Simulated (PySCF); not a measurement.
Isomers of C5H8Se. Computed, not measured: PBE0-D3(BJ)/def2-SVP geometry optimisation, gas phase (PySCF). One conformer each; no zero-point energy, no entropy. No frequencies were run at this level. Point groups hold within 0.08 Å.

Problem. Rank from lowest to highest electronic energy at this level (kcal/mol).
A. `[CH:1]#[C:2][CH2:3][C@H:4]([CH3:5])[SeH:6]` with C2–C3–C4–C5 61°, C3–C4–Se6–H 58°
B. `[CH:1]1=[CH:2][Se:3][CH2:4][CH2:5][CH2:6]1` with C1–C2–Se3–C4 6°, C2–Se3–C4–C5 -37°, Se3–C4–C5–C6 65°, C4–C5–C6–C1 -56°
C. `[CH2:1]=[CH:2]/[CH:3]=[CH:4]/[Se:5][CH3:6]` with C1–C2–C3–C4 180°, C3–C4–Se5–C6 180°

Solution. B (0.0), C (23.5), A (38.9).

As drawn, the lowest has a C=C bond outside aromatic rings, which the highest lacks; the highest has a C≡C bond, which the lowest lacks.

| SMILES | E (Eh) | E rel (kcal/mol) | dipole (D) | point group | A, B, C (MHz) |
| --- | --- | --- | --- | --- | --- |
| C1=C[Se]CCC1 | -2595.94196 | 0.0 | 1.61 | C1 | 4218, 2030, 1442 |
| C=C/C=C/[Se]C | -2595.90447 | 23.5 | 1.63 | Cs | 9543, 841.9, 777.6 |
| C#CC[C@H](C)[SeH] | -2595.88001 | 38.9 | 1.42 | C1 | 3354, 1436, 1203 |

Run times: 3 timed runs behind this (PBE0-D3(BJ)/def2-SVP geometry optimisation; inputs of 14 atoms) took 39 s to 2 min of wall time each, on one thread of Arm Neoverse V1 or Arm Neoverse V2 (where recorded). Some hosts were shared, so the times are rough.
